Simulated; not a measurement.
Results of a calculation; reference values are marked as such.
All-electron atom: Bh I in [Rn] 5f14 6d(up 2.5, down 2.5) 7s(up 1, down 1) (fractional occupations, a model configuration). Code: a radial shooting solver on a logarithmic mesh with Libxc functionals. Model: scalar-relativistic Kohn-Sham, SCAN, spin-polarised, spherical densities, finite nucleus; meta-GGA in the generalised Kohn-Sham scheme; Fermi nuclear charge, rms radius 5.97 fm (estimated from 0.836 A^(1/3) + 0.57 fm).

Normalised radial functions P(r) = r R(r), r in bohr:

```
   r/bohr * 6p, o 5f (the largest magnitude, 1.08, reaches the edge; | marks zero, & curves that meet)
0.0007524                             &
 0.001206                             &
 0.001934                             &
 0.003076                             o*
 0.004931                             o*
 0.007905                             o *
  0.01267                             o   *
  0.02032                             o    *
  0.03257                             |o  *
  0.05222                            *| o
  0.08306                      *      |      o
   0.1332                            *|             o
   0.2135                             |        *      o
   0.3422                        * o  |
   0.5487  o               *          |
   0.8797  o                          |                 *
     1.41                 o           |                       *
    2.243                          o  |        *
    3.596                             o*
    5.765                             &
    9.242                             &
```

6p: eigenvalue -43.608 eV, 4 radial nodes at r = 0.0484, 0.137, 0.308, 0.671 bohr, <r> = 1.34 bohr, 90 % of the charge inside 1.94 bohr. 5f: eigenvalue -36.144 eV, 1 radial node at r = 0.326 bohr, <r> = 0.830 bohr, 90 % of the charge inside 1.27 bohr.

Time and hardware: the run behind this took 0.36 s on one thread (processor not recorded).
